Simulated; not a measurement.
Results of a calculation; reference values are marked as such.
Ds I, configuration [Rn] 5f14 6d9 7s1 (a chosen configuration; the ground configuration is not known). Level of theory: scalar-relativistic Kohn-Sham, LDA (Slater exchange, Perdew-Wang correlation), spin-polarised, spherical densities, point nucleus; open shells are filled with parallel spins first (spin-orbit coupling, left out, can overturn this in heavy ions) (a radial shooting solver on a logarithmic mesh with Libxc functionals).

Normalised radial functions P(r) = r R(r), r in bohr:

r           6d up
0.001462   0.0001
0.002045   0.0001
0.002839   0.0003
0.003973   0.0008
0.005515   0.0018
0.007718   0.0042
0.01071    0.0094
0.01499    0.0205
0.02081    0.0417
0.02912    0.0792
0.04043    0.1315
0.05657    0.1823
0.07853    0.1791
0.1099     0.0593
0.1526    -0.1493
0.2135    -0.2568
0.2963    -0.0511
0.4147     0.3106
0.5757     0.3217
0.8056    -0.1510
1.118     -0.6469
1.565     -0.7978
2.172     -0.6325
3.04      -0.3677
4.22      -0.1622
5.905     -0.0487
8.197     -0.0094
11.47     -0.0009
15.92     0.0000

6d up: eigenvalue -6.273 eV, 3 radial nodes at r = 0.121, 0.310, 0.738 bohr, <r> = 1.94 bohr, 90 % of the charge inside 3.02 bohr.

Cost: the calculation behind this took 0.47 s of wall time on one thread (processor not recorded).
